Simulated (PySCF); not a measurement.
A GIAO shielding run with PySCF (density fitting, non-relativistic, gas phase) on `O=C1OCOC=C1[SiH2]F`, C₄H₅FO₃Si:

```
$ OMP_NUM_THREADS=1 python probes_run.py task.json out

{"job": {"kind": "nmr", "xc": "PBE0", "basis": "pcSseg-1"}, "charge": 0, "multiplicity": 1}
O     -0.318567     1.712762     1.514861
C      0.262018     0.931959     0.807390
O      1.621756     0.988787     0.696978
C      2.236728    -0.097428     0.066829
O      1.628861    -0.501001    -1.131361
C      0.286470    -0.583440    -1.045629
C     -0.426239    -0.015643    -0.061834
Si    -2.290379    -0.038307     0.148066
F     -2.776058    -1.140522    -0.930456
H      3.259151     0.207861    -0.171104
H      2.250471    -0.959308     0.761523
H     -0.147952    -1.138647    -1.864867
H     -2.664210    -0.569619     1.447312
H     -2.922729     1.202074    -0.259874
```

Hardware: 1 thread of an Arm Neoverse N1, shared host. The job also computes population analyses, field gradients, ring-centre shieldings.

Task: How large is the calculation?

Result: 76 electrons, 185 basis functions and 983 auxiliary functions.

Task: How long does it take, and how much memory does it need?

Result: 53 s of wall time, with 15 SCF cycles and 5 response iterations; peak memory 0.82 GiB. Times on a shared host scatter by some tens of per cent.
